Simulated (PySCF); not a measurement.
Constitutional and geometric isomers with formula CH6OSi. All species are isolated molecules in the gas phase. One relaxed conformer stands for each flexible species; it need not be the lowest. Strings in code marks are SMILES.

Quantity: electronic energy of isomers of CH6OSi relative to `C[SiH2]O` (C–Si–O–H torsion 70°), in kJ/mol.

Case: `CO[SiH3]`. Geometry of `[SiH3]OC` (neutral, multiplicity 1, Å):

```xyz
9

C     -1.3272     0.0930    -0.2964
O     -0.0289    -0.2153    -0.7819
Si     1.2949    -0.1189     0.1887
H     -1.3860     1.1315     0.0508
H     -2.0345    -0.0427    -1.1156
H     -1.6119    -0.5714     0.5281
H      2.4549    -0.5061    -0.6434
H      1.4718     1.2641     0.7128
H      1.1668    -1.0342     1.3569
```

Estimate the electronic energy of isomers of CH6OSi relative to `C[SiH2]O` (C–Si–O–H torsion 70°) that PBE-D3(BJ)/def2-TZVP // r2SCAN-D4/def2-TZVP (PySCF) returns for this input.

96.5 kJ/mol.
